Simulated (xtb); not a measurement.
H6Al2O6, singlet, geometry from GFN2-xTB (such geometries of metal compounds can be far from the true shape); GFN2-xTB in xtb.

Here is a job for xtb.
```
$ xtb mol.xyz --gfn 2 --grad --json

# file mol.xyz
14

Al     1.35687364     0.10069769     0.03531370
Al    -1.35687364    -0.10069769    -0.03531370
O     -0.09048847     1.20743213     0.03386192
H     -0.16160947     2.15643458     0.06047628
O      2.01487826     0.10750758     1.55086135
H      2.79264014     0.15094617     2.08034506
O      2.30547994     0.20976127    -1.31868341
H      2.27973047     0.23429382    -2.26226327
O      0.09048847    -1.20743213    -0.03386192
H      0.16160947    -2.15643458    -0.06047628
O     -2.30547994    -0.20976127     1.31868341
H     -2.27973047    -0.23429382     2.26226327
O     -2.01487826    -0.10750758    -1.55086135
H     -2.79264014    -0.15094617    -2.08034506
```

What the program printed (banner, timings and long lists left out):

```
   ID    Z sym.   atoms
    1   13 Al     1, 2
    2    8 O      3, 5, 7, 9, 11, 13
    3    1 H      4, 6, 8, 10, 12, 14

           -------------------------------------------------
          |                Calculation Setup                |
           -------------------------------------------------

           -------------------------------------------------
          |                 G F N 2 - x T B                 |
           -------------------------------------------------

          ...................................................
          :                      SETUP                      :
          :.................................................:
          :  # basis functions                  50          :
          :  # atomic orbitals                  48          :
          :  # shells                           24          :
          :  # electrons                        48          :
          :  max. iterations                   250          :
          :  Hamiltonian                  GFN2-xTB          :
          :  restarted?                      false          :
          :  GBSA solvation                  false          :
          :  PC potential                    false          :
          :  electronic temp.          300.0000000     K    :
          :  accuracy                    1.0000000          :
          :  -> integral cutoff          0.2500000E+02      :
          :  -> integral neglect         0.1000000E-07      :
          :  -> SCF convergence          0.1000000E-05 Eh   :
          :  -> wf. convergence          0.1000000E-03 e    :
          :  Broyden damping             0.4000000          :
          :  net charge                          0          :
          :  unpaired electrons                  0          :
          ...................................................

 iter      E             dE          RMSdq      gap      omega  full diag
   1    -30.1455250 -0.301455E+02  0.122E+01    8.57       0.0  T
   2    -30.2056687 -0.601437E-01  0.611E+00    7.91       1.0  T
   3    -30.2198791 -0.142103E-01  0.414E+00    6.45       1.0  T
   4    -30.2253482 -0.546913E-02  0.243E+00    6.51       1.0  T
   5    -30.2293811 -0.403292E-02  0.436E-01    6.99       1.0  T
   6    -30.2301217 -0.740624E-03  0.342E-01    6.81       1.0  T
   7    -30.2302054 -0.837010E-04  0.205E-01    6.84       1.0  T
   8    -30.2303213 -0.115836E-03  0.336E-02    6.88       1.0  T
   9    -30.2303217 -0.406759E-06  0.144E-02    6.89       1.9  T
  10    -30.2303227 -0.996042E-06  0.119E-03    6.89      22.4  T
  11    -30.2303227 -0.219056E-08  0.781E-04    6.89      34.2  T
  12    -30.2303227 -0.155626E-08  0.111E-04    6.89     239.8  T

   *** convergence criteria satisfied after 12 iterations ***

         :::::::::::::::::::::::::::::::::::::::::::::::::::::
         ::                     SUMMARY                     ::
         :::::::::::::::::::::::::::::::::::::::::::::::::::::
         :: total energy             -30.030450874726 Eh    ::
         :: gradient norm              0.000052344621 Eh/a0 ::
         :: HOMO-LUMO gap              6.887432734630 eV    ::
         ::.................................................::
         :: SCC energy               -30.230291818203 Eh    ::
         :: -> isotropic ES            0.240933810426 Eh    ::
         :: -> anisotropic ES          0.005828061165 Eh    ::
         :: -> anisotropic XC          0.001077902728 Eh    ::
         :: -> dispersion             -0.008447093079 Eh    ::
         :: repulsion energy           0.199840943477 Eh    ::
         :: add. restraining           0.000000000000 Eh    ::
         :: total charge               0.000000000000 e     ::
         :::::::::::::::::::::::::::::::::::::::::::::::::::::

           -------------------------------------------------
          |                Property Printout                |
           -------------------------------------------------

    * Orbital Energies and Occupations

         #    Occupation            Energy/Eh            Energy/eV
      -------------------------------------------------------------
         1        2.0000           -0.6880393             -18.7225
       ...           ...                  ...                  ...
        12        2.0000           -0.5180654             -14.0973
        13        2.0000           -0.5060375             -13.7700
        14        2.0000           -0.4885237             -13.2934
        15        2.0000           -0.4876971             -13.2709
        16        2.0000           -0.4867976             -13.2464
        17        2.0000           -0.4383000             -11.9267
        18        2.0000           -0.4371820             -11.8963
        19        2.0000           -0.4344289             -11.8214
        20        2.0000           -0.4308492             -11.7240
        21        2.0000           -0.4299911             -11.7007
        22        2.0000           -0.4292624             -11.6808
        23        2.0000           -0.4244186             -11.5490
        24        2.0000           -0.4228467             -11.5062 (HOMO)
        25                         -0.1697382              -4.6188 (LUMO)
        26                         -0.0748682              -2.0373
        27                         -0.0096271              -0.2620
        28                          0.0151484               0.4122
        29                          0.0151833               0.4132
        30                          0.0281036               0.7647
        31                          0.1122274               3.0539
        32                          0.1276579               3.4737
        33                          0.1352745               3.6810
        34                          0.1361513               3.7049
        35                          0.1685198               4.5857
       ...                                ...                  ...
        48                          1.4076113              38.3031
      -------------------------------------------------------------
                  HL-Gap            0.2531085 Eh            6.8874 eV
             Fermi-level           -0.2962925 Eh           -8.0625 eV

     #   Z          covCN         q      C6AA      α(0)
     1  13 Al       3.762     0.484    90.851    19.423
     2  13 Al       3.762     0.484    90.851    19.423
     3   8 O        2.264    -0.375    20.321     6.088
     4   1 H        0.807     0.318     0.668     1.284
     5   8 O        1.542    -0.512    23.241     6.504
     6   1 H        0.808     0.300     0.721     1.333
     7   8 O        1.542    -0.521    23.436     6.531
     8   1 H        0.808     0.306     0.703     1.317
     9   8 O        2.264    -0.375    20.321     6.088
    10   1 H        0.807     0.318     0.668     1.284
    11   8 O        1.542    -0.521    23.436     6.531
    12   1 H        0.808     0.306     0.703     1.317
    13   8 O        1.542    -0.512    23.241     6.504
    14   1 H        0.808     0.300     0.721     1.333

 Mol. C6AA /au·bohr⁶  :       2627.870862
 Mol. C8AA /au·bohr⁸  :     104776.688923
 Mol. α(0) /au        :         84.957686

Wiberg/Mayer (AO) data.
largest (>0.10) Wiberg bond orders for each atom

 ---------------------------------------------------------------------------
     #   Z sym  total        # sym  WBO       # sym  WBO       # sym  WBO
 ---------------------------------------------------------------------------
     1  13 Al   4.011 --     5 O    1.232     7 O    1.219     9 O    0.716
                             3 O    0.716
     2  13 Al   4.011 --    13 O    1.232    11 O    1.219     3 O    0.716
                             9 O    0.716
     3   8 O    2.437 --     4 H    0.863     2 Al   0.716     1 Al   0.716
     4   1 H    0.899 --     3 O    0.863
     5   8 O    2.201 --     1 Al   1.232     6 H    0.873
     6   1 H    0.910 --     5 O    0.873
     7   8 O    2.190 --     1 Al   1.219     8 H    0.872
     8   1 H    0.906 --     7 O    0.872
     9   8 O    2.437 --    10 H    0.863     1 Al   0.716     2 Al   0.716
    10   1 H    0.899 --     9 O    0.863
    11   8 O    2.190 --     2 Al   1.219    12 H    0.872
    12   1 H    0.906 --    11 O    0.872
    13   8 O    2.201 --     2 Al   1.232    14 H    0.873
    14   1 H    0.910 --    13 O    0.873
 ---------------------------------------------------------------------------

Topologies differ in total number of bonds
Writing topology from bond orders to xtbtopo.mol

molecular dipole:
                 x           y           z       tot (Debye)
 q only:        0.000       0.000      -0.000
   full:        0.000       0.000      -0.000       0.000
molecular quadrupole (traceless):
                xx          xy          yy          xz          yz          zz
 q only:       -6.095      -0.824       4.154       1.822       0.201       1.941
  q+dip:      -10.001      -1.196       5.096       2.055       0.162       4.905
   full:       -7.359      -1.109       6.266       2.889       0.364       1.093

           -------------------------------------------------
          | TOTAL ENERGY              -30.030450874726 Eh   |
          | GRADIENT NORM               0.000052344621 Eh/α |
          | HOMO-LUMO GAP               6.887432734630 eV   |
           -------------------------------------------------

normal termination of xtb
```
